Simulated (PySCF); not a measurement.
Unrelated species, one level of theory. Computed, not measured: PySCF, TDDFT B3LYP/def2-SVPD, vertical, gas phase, core orbitals frozen in the response. Geometries: PBE0-D3(BJ)/def2-SVP; one conformer of each isolated species. Triplets are in the Tamm–Dancoff approximation. Atoms past krypton carry core potentials; spin–orbit coupling is left out.

Problem. Rank by computed lowest singlet excitation energy, highest first.
A. `C[c]12->[Hf+]345([Cl])([Cl])([Cl])<-[cH]1[cH]->3[c-]->4(C)[cH]->52`
B. `[F][Cu]<-[AsH3]`
C. `CNB(N)N`
D. `C1=CC=C(C=C2C=C2)C=C1`

Solution. C (5.10 eV), B (4.64 eV), A (4.44 eV), D (3.31 eV).

| SMILES | S1 (eV) | first f ≥ 0.01 (nm) | HOMO (eV) | T1 (eV) | LUMO (eV) | α (au) | S1 mainly |
| --- | --- | --- | --- | --- | --- | --- | --- |
| CNB(N)N | 5.10 | 199 | -5.99 | – | 0.03 | 54.7 | H→L (98%) |
| [F][Cu]<-[AsH3] | 4.64 | 267 | -7.00 | 4.32 | -1.21 | 54.1 | H→L/L+1 (≥94%) |
| C[c]12->[Hf+]345([Cl])([Cl])([Cl])<-[cH]1[cH]->3[c-]->4(C)[cH]->52 | 4.44 | 276 | -7.30 | 4.05 | -1.88 | 155.9 | H→L+1 (82%) |
| C1=CC1=Cc1ccccc1 | 3.31 | 280 | -5.30 | 2.70 | -1.19 | 123.6 | H→L (99%) |

H and L stand for HOMO and LUMO; a dash means that no computed state gives the value. A slash joins orbitals within 0.01 eV of each other, whose weights are summed (≥ marks a lower bound).

- `CNB(N)N`: Löwdin shares by element: HOMO nitrogen 64% or more, carbon 10%, boron 6% (atoms not listed hold the other 20%); LUMO boron 47%, hydrogen 22% or more (atoms not listed hold the other 32%).
- `[F][Cu]<-[AsH3]`: for S1 the Löwdin share of copper is 72% in HOMO and 22% in LUMO.
- `C[c]12->[Hf+]345([Cl])([Cl])([Cl])<-[cH]1[cH]->3[c-]->4(C)[cH]->52`: for S1 the Löwdin share of hafnium is at most 11% in HOMO and 53% in LUMO+1 (ligand-to-metal charge transfer by this measure).
- `C1=CC1=Cc1ccccc1`: Löwdin shares by element: HOMO carbon 59% or more (atoms not listed hold the other 41%); LUMO carbon 85% or more, hydrogen 7% or more.

Timing: 4 timed runs behind this (TDDFT B3LYP/def2-SVPD; inputs of 6 to 20 atoms) took 11 s to 4.4 min of wall time each, on one thread of AMD EPYC or Arm Neoverse V2 (where recorded). Some hosts were shared, so the times are rough.
